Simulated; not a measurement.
Reactions of CH8BFSi2 (`FB([SiH3])C[SiH3]`).

Isolated molecules relaxed with PBE0-D4/def2-TZVP; ΔE leaves out vibrations. CCSD(T)/CBS adds triple-zeta CCSD(T) − MP2 to the extrapolated MP2 energy (def2 sets, frozen cores). This one scheme is used for every species. Elements past krypton have def2 core potentials. For Se, Te outer-core shells are correlated without core-valence functions, which leaves a few kJ/mol of doubt a bond. Scalar relativity is left out up to krypton. One conformer a species, not always the lowest.

Task: Order these by ΔE at CCSD(T)/CBS, lowest first. (Estimate.)
A. `FB([SiH3])C[SiH3]` → `FC([SiH3])B[SiH3]`
B. `FB([SiH3])C[SiH3]` + `OC(O)(O)Cl` → `OC(O)(O)[SiH3]` + `FB(Cl)C[SiH3]`
C. `FB([SiH3])C[SiH3]` + `C#CCCl` → `C#CC[SiH3]` + `FB(Cl)C[SiH3]`
D. `FB([SiH3])C[SiH3]` + `FC1=NCO1` → `FB(F)C[SiH3]` + `[SiH3]C1=NCO1`
E. `FB([SiH3])C[SiH3]` + `FC1[SiH2][Te]1` → `[SiH3]C1[SiH2][Te]1` + `FB(F)C[SiH3]`
F. `FB([SiH3])C[SiH3]` + `[SiH3]C[SeH]` → `[SiH3]C[Se][SiH3]` + `CB(F)[SiH3]`
G. `FB([SiH3])C[SiH3]` → `C[SiH](F)B[SiH3]`
H. `FB([SiH3])C[SiH3]` + H₂ → `CB(F)[SiH3]` + SiH₄

Result: E (-75.3 kcal/mol), D (-54.5 kcal/mol), C (-46.3 kcal/mol), B (-32.0 kcal/mol), F (-11.7 kcal/mol), H (-2.3 kcal/mol), G (+9.5 kcal/mol), A (+61.2 kcal/mol).

Largest T1 diagnostic: 0.015, for `[SiH3]C1=NCO1`.

Wall times of runs on species here (2 to 13 atoms): PBE0-D4/def2-TZVP relaxation (18 runs), 0.15 to 67 s each; PBE0-D4/def2-TZVP vibrational analysis (11 runs), 0.15 s to 3.5 min each. They ran on 2 to 4 threads of various AMD EPYC, Arm Neoverse and Intel Xeon processors (where recorded). Some hosts were shared with other jobs. The program was a development build.
